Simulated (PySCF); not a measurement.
F$_{3}$S, charge -1, singlet, at a GFN2-xTB geometry (a state made from the parent by changing its charge); MP2/cc-pVDZ (PySCF).

Input for PySCF:
```python
from pyscf import gto, scf, mp

mol = gto.M(
    atom='''
F     1.713254   -0.674108    0.100894
S     0.194496    0.331542    0.051710
F    -1.416011    1.180793   -0.021867
F    -0.643013   -1.096092   -0.170957
''',
    basis='cc-pvdz',
    charge=-1,
    spin=0,
    verbose=4,
)

mf = scf.RHF(mol)
mf.kernel()

pt = mp.MP2(mf)
pt.kernel()
print('E(MP2) = %.10f' % pt.e_tot)
```

The log (banner, timings and long lists left out):

```
PySCF version 2.14.0

[INPUT] verbose = 4
[INPUT] num. atoms = 4
[INPUT] num. electrons = 44
[INPUT] charge = -1
[INPUT] spin (= nelec alpha-beta = 2S) = 0
[INPUT] symmetry False subgroup None
[INPUT] Mole.unit = angstrom
[INPUT] Symbol           X                Y                Z      unit          X                Y                Z       unit  Magmom
[INPUT]  1 F      1.713254000000  -0.674108000000   0.100894000000 AA    3.237580841816  -1.273879498378   0.190662027612 Bohr   0.0
[INPUT]  2 S      0.194496000000   0.331542000000   0.051710000000 AA    0.367544172323   0.626523578791   0.097717737901 Bohr   0.0
[INPUT]  3 F     -1.416011000000   1.180793000000  -0.021867000000 AA   -2.675872979371   2.231375379804  -0.041322641166 Bohr   0.0
[INPUT]  4 F     -0.643013000000  -1.096092000000  -0.170957000000 AA   -1.215118464535  -2.071313687327  -0.323061909077 Bohr   0.0

nuclear repulsion = 176.625256567361
number of shells = 20
number of NR pGTOs = 119
number of NR cGTOs = 60
basis = cc-pvdz
ecp = {}

******** <class 'pyscf.scf.hf.RHF'> ********
method = RHF
initial guess = minao
damping factor = 0
level_shift factor = 0
DIIS = <class 'pyscf.scf.diis.CDIIS'>
diis_start_cycle = 1
diis_space = 8
diis_damp = 0
SCF conv_tol = 1e-09
SCF conv_tol_grad = None
SCF max_cycles = 50
direct_scf = True
direct_scf_tol = 1e-13
Set gradient conv threshold to 3.16228e-05
Initial guess from minao.
init E= -695.512229195209
  HOMO = -0.236920027157932  LUMO = -0.0280643700906964  gap/eV = 5.68325
cycle= 1 E= -695.682363255092  delta_E= -0.17  |g|= 0.822  |ddm|=  1.9
  HOMO = -0.163358267394756  LUMO = 0.317448521621422  gap/eV = 13.08342
cycle= 2 E= -695.753114376854  delta_E= -0.0708  |g|= 0.534  |ddm|= 0.755
  HOMO = -0.155867418272631  LUMO = 0.347411668632517  gap/eV = 13.69492
cycle= 3 E= -695.799413578389  delta_E= -0.0463  |g|= 0.0344  |ddm|=  0.3
  HOMO = -0.154491845511041  LUMO = 0.354525753276146  gap/eV = 13.85107
cycle= 4 E= -695.799916270319  delta_E= -0.000503  |g|= 0.00837  |ddm|= 0.0458
  HOMO = -0.155668080105958  LUMO = 0.353704002320977  gap/eV = 13.86072
cycle= 5 E= -695.799958644227  delta_E= -4.24e-05  |g|= 0.00266  |ddm|= 0.0142
  HOMO = -0.155134363466809  LUMO = 0.354198817365278  gap/eV = 13.85966
cycle= 6 E= -695.799964994445  delta_E= -6.35e-06  |g|= 0.000822  |ddm|= 0.0069
  HOMO = -0.155140494430124  LUMO = 0.35413573439452  gap/eV = 13.85811
cycle= 7 E= -695.799965433646  delta_E= -4.39e-07  |g|= 0.000287  |ddm|= 0.0018
  HOMO = -0.155135372233035  LUMO = 0.35415189768915  gap/eV = 13.85841
cycle= 8 E= -695.79996546311  delta_E= -2.95e-08  |g|= 7.36e-05  |ddm|= 0.000384
  HOMO = -0.15511463384182  LUMO = 0.354163875481401  gap/eV = 13.85817
cycle= 9 E= -695.799965465912  delta_E= -2.8e-09  |g|= 1.69e-05  |ddm|= 0.000132
  HOMO = -0.155117377494253  LUMO = 0.354161457930517  gap/eV = 13.85818
cycle= 10 E= -695.7999654661  delta_E= -1.88e-10  |g|= 4.91e-06  |ddm|= 2.81e-05
  HOMO = -0.155117033870024  LUMO = 0.354162004320821  gap/eV = 13.85819
Extra cycle  E= -695.799965466114  delta_E= -1.43e-11  |g|= 2.33e-06  |ddm|= 6.13e-06
converged SCF energy = -695.799965466114

******** <class 'pyscf.mp.mp2.RMP2'> ********
nocc = 22, nmo = 60
E(RMP2) = -696.522287854796  E_corr = -0.722322388681563
E(SCS-RMP2) = -696.496808322905  E_corr = -0.696842856790634
E_corr(same-spin) = -0.196089241877587
E_corr(oppo-spin) = -0.526233146803976
E(MP2) = -696.5222878548
```
